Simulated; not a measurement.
`C[BH][ZnH]` + `OC(F)F` → `FC(F)[O][ZnH]` + `BC` at 700 K and 1 bar (cleavage of the Zn–B bond).

Computed with an electronic-structure code on PBE0-D4/def2-TZVP structures; ΔE is electronic, products minus reactants. CCSD(T)/CBS is the MP2 limit (def2-TZVPP, def2-QZVPP) plus CCSD(T) − MP2 in def2-TZVPP, frozen cores. This one scheme is used for every species. Scalar relativity is left out up to krypton. One conformer a species, not always the lowest.

```
        species  CCSD(T)/CBS energy (Eh)  H − E (kJ/mol)  S (J/(mol·K))
   `C[BH][ZnH]`              -1844.18606           200.1          391.6
       `OC(F)F`               -314.01610           142.9          339.1
`FC(F)[O][ZnH]`              -2092.41029           147.7          431.1
           `BC`                -65.83255           189.6          311.0
```

H − E and S are ideal-gas, rigid-rotor, harmonic terms from PBE0-D4/def2-TZVP, for one conformer and one mirror image of each species. 1 Eh = 2625.50 kJ/mol, R = 8.31446 J/(mol·K).

Problem. By hand: ΔE, ΔH, ΔS and ΔG.

Solution. ΔE = (-2092.41029) + (-65.83255) − (-1844.18606) − (-314.01610) = -0.04068 Eh = -106.8 kJ/mol. Δ(H − E) = 147.7 + 189.6 − 200.1 − 142.9 = -5.7, so ΔH = -112.5 kJ/mol. ΔS = 431.1 + 311.0 − 391.6 − 339.1 = 11.4 J/(mol·K). ΔG = -112.5 − 700 × (11.4)/1000 = -120.5 kJ/mol.

Problem. By hand: the equilibrium constant, and the temperature at which ΔG would vanish if ΔH and ΔS stayed fixed.

Solution. log₁₀ K = −ΔG/(RT ln 10) = 9.0. ΔH and −TΔS have one sign here, so there is no such temperature.

The number of gas molecules stays the same, so ΔS is small and ΔH decides. A doubt of 5 kJ/mol in ΔE shifts log₁₀ K by 0.4 here. Other conformers and mirror images would add mixing entropy, several J/(mol·K) or more a flexible species. Modes under 60 cm⁻¹, often nearly free rotors, make the harmonic entropy too high. These are equilibria of isolated gas molecules and say nothing of rates. Largest T1 diagnostic: 0.015 (customary marks: 0.02 for closed shells, 0.045 for open ones).

ΔS is within the doubt of such terms, so its sign, and with it that verdict, could turn.

Wall-clock times of runs on species here (6 to 8 atoms): PBE0-D4/def2-TZVPP single point (4 runs), 1.3 to 4.7 s each on 2 to 4 threads; CCSD(T)/def2-QZVPP single point, 6.5 s on one NVIDIA H100 GPU, with 2 threads; MP2/def2-QZVPP single point, 7.5 s on 2 threads; CCSD(T)/def2-TZVPP single point (2 runs), 7 to 18 s each on 2 threads; PBE0-D4/def2-TZVP relaxation (4 runs), 12 to 49 s each on 2 to 4 threads; PBE0-D4/def2-TZVP vibrational analysis (4 runs), 38 s to 2.5 min each on 2 to 4 threads. They ran on Arm Neoverse N1 or Arm Neoverse V1 (where recorded). Some hosts and some GPUs were shared with other jobs. The program was a development build.
